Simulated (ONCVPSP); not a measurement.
**Pseudopotential generation for thallium (Tl): ONCV, PW91, scalar-relativistic.**

- Element: Tl
- Generator: ONCVPSP 4.0.1
- Type: optimised norm-conserving Vanderbilt (ONCV)
- Functional: PW91
- Relativity: scalar-relativistic
- Frozen core: [Xe] 4f14
- Valence charge: 13
- Reference configuration: 5d10 6s2 6p1
- Partial waves: 6s: rc 2.10 bohr, ncon 3, nbas 6, qcut 3.6 1/bohr, 2 projectors, debl 1 Ha; 6p: rc 3.10 bohr, ncon 4, nbas 9, qcut 2.6 1/bohr, 1 projector; 5d: rc 1.80 bohr, ncon 4, nbas 9, qcut 8.8 1/bohr, 1 projector
- Local potential: polynomial inside 1.50 bohr (lpopt 2, dvloc0 4 Ha)
- Core correction: Teter function, fcfact 3.25, rcfact 1.65

Question: Does this generation succeed?

Answer: No. ONCVPSP 4.0.1 stopped with "ERROR pspot: first pseudo wave function has node, program will stop": the optimised pseudo-wave of the first projector has a node, so the radial equation cannot be inverted for a potential. It happened in the s channel.

Timing: the ONCVPSP run behind this lasted 0.51 s of wall time on one thread (processor not recorded).
